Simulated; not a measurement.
Reactions of `CBB(C)[SiH3]`.

Computed with an electronic-structure code on PBE0-D4/def2-TZVP structures; ΔE is electronic, products minus reactants. CCSD(T)/CBS adds triple-zeta CCSD(T) − MP2 to the extrapolated MP2 energy (def2 sets, frozen cores). This one scheme is used for every species. DFT in def2-TZVPP. B3LYP here is the variant with VWN-RPA as its local correlation; programs differ in this. For Br outer-core shells are correlated without core-valence functions, which leaves a few kJ/mol of doubt a bond. Scalar relativity is left out up to krypton. One conformer a species, not always the lowest. Close contacts that the SMILES don't draw, and that count in the energies: S···B 2.13 Å in `CB[SiH](O)S`.

```json
{"reaction": "`CBB(C)[SiH3]` + CH₃OH → `CBOC` + `CB[SiH3]`", "CCSD(T)/CBS(def2) (kcal/mol)": "?"}
{"reaction": "`CBB(C)[SiH3]` + `[SiH3][NH][AlH][Cl]` → `[SiH3][N]([SiH3])[AlH][Cl]` + `CBBC`", "CCSD(T)/CBS(def2) (kcal/mol)": "-15.1"}
{"reaction": "`CBB(C)[SiH3]` + `N[SiH3]` → `CBN[SiH3]` + `CB[SiH3]`", "CCSD(T)/CBS(def2) (kcal/mol)": "-32.6"}
{"reaction": "`CBB(C)[SiH3]` + `O[SiH2]S` → `CB[SiH](O)S` + `CB[SiH3]`", "CCSD(T)/CBS(def2) (kcal/mol)": "6.9"}
{"reaction": "`CBB(C)[SiH3]` + `NCS` → `CBSCN` + `CB[SiH3]`", "CCSD(T)/CBS(def2) (kcal/mol)": "?"}
{"reaction": "`CBB(C)[SiH3]` + `O=C[SiH](O)Cl` → `O=C[SiH](Cl)O[SiH3]` + `CBBC`", "CCSD(T)/CBS(def2) (kcal/mol)": "-26.3"}
{"reaction": "`CBB(C)[SiH3]` + CH₃NH₂ → `CNB(C)[SiH3]` + `BC`", "CCSD(T)/CBS(def2) (kcal/mol)": "-36.0"}
{"reaction": "`CBB(C)[SiH3]` + `O[SiH](O)Br` → `O[SiH](Br)O[SiH3]` + `CBBC`", "CCSD(T)/CBS(def2) (kcal/mol)": "?"}
{"reaction": "`CBB(C)[SiH3]` + `C=C` → `C=CB(C)[SiH3]` + `BC`", "CCSD(T)/CBS(def2) (kcal/mol)": "-5.1"}
{"reaction": "`CBB(C)[SiH3]` + CH₃NH₂ → `CBNC` + `CB[SiH3]`", "CCSD(T)/CBS(def2) (kcal/mol)": "-36.3"}
```

(1) Fill in the missing values. (Best estimate.)

Largest T1 diagnostic: 0.014, for `O=C[SiH](O)Cl`.

Answers

(1) Computed: `CBB(C)[SiH3]` + CH₃OH → `CBOC` + `CB[SiH3]`: -36.6 kcal/mol; `CBB(C)[SiH3]` + `NCS` → `CBSCN` + `CB[SiH3]`: -27.9 kcal/mol; `CBB(C)[SiH3]` + `O[SiH](O)Br` → `O[SiH](Br)O[SiH3]` + `CBBC`: -26.6 kcal/mol.

Wall times of runs on species here (6 to 15 atoms): PBE0-D4/def2-TZVPP single point (23 runs), 0.5 to 9.5 s each on 2 to 4 threads, plus one NVIDIA H100 GPU for one of the runs; CCSD(T)/def2-TZVPP single point (23 runs), 2.7 s to 17 min each on 2 to 4 threads, plus one NVIDIA H100 GPU for one of the runs. They ran on various AMD EPYC, Arm Neoverse and Intel Xeon processors (where recorded). Some hosts and some GPUs were shared, so the times are rough. The program was a development build.
